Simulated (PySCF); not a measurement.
# ¹⁹F chemical shifts

PySCF 2.14 calculation with structure optimised with GFN2-xTB and NMR shieldings at PBE0/pcSseg-1/GIAO; one conformer, equivalent nuclei averaged, in vacuum, non-relativistic.

Shieldings were converted by a linear fit to measured shifts: ¹⁹F (scatter 6.0 ppm rms, 7.0 ppm with the 5 outliers that the fit left out vs CFCl3, solution or neat liquid, with a term for F on sp3 carbon). A few per cent of atoms miss by over 2 rms, more outside the fitted compound classes.

**Question.** Give the ¹⁹F shifts of `Fc1cccnc1F`, `CC#C[C@@H]([SiH3])/C(F)=C\F`, `CCO[SiH2]C(C)=C(F)F`, `COC(F)OC`, `Fc1ccnc(F)c1`.

**Answer.** 
| compound | environment | δ (ppm) |
| --- | --- | --- |
| [F:1][c:2]1[cH:3][cH:4][cH:5][n:6][c:7]1[F:8] | F8: aryl fluorine | -87.3 |
| [F:1][c:2]1[cH:3][cH:4][cH:5][n:6][c:7]1[F:8] | F1: aryl fluorine | -141.7 |
| [CH3:1][C:2]#[C:3][C@@H:4]([SiH3:5])/[C:6]([F:7])=[CH:8]\[F:9] | F7: vinylic fluorine | -149.8 |
| [CH3:1][C:2]#[C:3][C@@H:4]([SiH3:5])/[C:6]([F:7])=[CH:8]\[F:9] | F9: vinylic fluorine | -170.7 |
| [CH3:1][CH2:2][O:3][SiH2:4][C:5]([CH3:6])=[C:7]([F:8])[F:9] | F8: vinylic fluorine | -74.2 |
| [CH3:1][CH2:2][O:3][SiH2:4][C:5]([CH3:6])=[C:7]([F:8])[F:9] | F9: vinylic fluorine | -82.6 |
| COC(F)OC | fluorine on an sp3 carbon | -99.2 |
| [F:1][c:2]1[cH:3][cH:4][n:5][c:6]([F:7])[cH:8]1 | F7: aryl fluorine | -65.8 |
| [F:1][c:2]1[cH:3][cH:4][n:5][c:6]([F:7])[cH:8]1 | F1: aryl fluorine | -96.8 |

Run times: 5 timed runs behind this (PBE0/pcSseg-1 NMR shielding; inputs of 11 to 19 atoms) needed 16 to 72 s of wall time each (median 16 s), on one thread of Arm Neoverse N1 or Arm Neoverse V2 (where recorded). Some hosts were shared with other jobs, which can slow a run.
